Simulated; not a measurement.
`[NH2][ZnH]` + `C#CCOC` → `CO[CH2][ZnH]` + `C#CN`  (formal exchange of groups at a Zn–N bond)

Calculated with an electronic-structure code (gas phase, PBE0-D4/def2-TZVP geometries, no zero-point term in ΔE). CBS: MP2 limit from def2 TZ/QZ plus the TZ coupled-cluster correction, frozen cores. This one scheme is used for every species. DFT in def2-TZVPP. Scalar relativity is left out up to krypton. One conformer a species, not always the lowest.

```csv
level,ΔE (kJ/mol),difference from CCSD(T)/CBS
revPBE-D4,68.4,-21.7
B97M-V,80.0,-10.1
r2SCANh-D4,78.4,-11.7
BHLYP-D4,79.6,-10.5
PBE-QIDH,81.8,-8.3
PBE,69.4,-20.7
r2SCAN,78.4,-11.7
PBE0,71.9,-18.2
LC-ωPBE,76.2,-13.9
HF/CBS(def2),88.7,-1.4
CCSD(T)/CBS,90.1,0
```

Largest T1 diagnostic among the species: 0.016.

Leaving LDA and LC-ωPBE aside and taking each functional with its dispersion term where it has one, the values, not all of them listed here, spread over 15.1 kJ/mol, from revPBE-D4 to B2PLYP. At CCSD(T), def2-SVP lies −21.9 kJ/mol from the extrapolated value and def2-TZVPP −2.0 kJ/mol. From BLYP to BHLYP (50 % exact exchange), in def2-TZVPP and without D4, ΔE moves by +6.1 kJ/mol.

CCSD(T)/CBS has its own doubt, a few kJ/mol, so smaller differences from it don't rank the levels.

Wall times of runs on species here (5 to 11 atoms): revPBE-D4/def2-TZVPP single point (4 runs), 0.5 to 1.6 s each; PBE0-D4/def2-TZVP vibrational analysis (4 runs), 15 s to 1.9 min each. They ran on 2 to 4 threads of Arm Neoverse V1 or Arm Neoverse V2 (where recorded). Some hosts were shared with other jobs. The program was a development build.
